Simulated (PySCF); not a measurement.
Level of theory: PBE-D3(BJ)/def2-TZVP // B3LYP-D3(BJ)/def2-TZVP (PySCF). Isolated molecules, 0 K electronic values unless said otherwise. 

Reference species (SMILES): `[SiH3][N+][SiH3]` (charge +1, multiplicity 3).

```
Quantity                          Result
-----------------------------  ---------
highest occupied spin orbital  -13.13 eV
```

Changed species: `[N+](C#C)[SiH3]` (X = ethynyl, multiplicity 3; the reference has X = silyl, multiplicity 3).

**Question.** What does the change do to the highest occupied spin orbital?

**Answer.** the highest occupied spin orbital rises by 0.46 eV, to -12.67 eV.
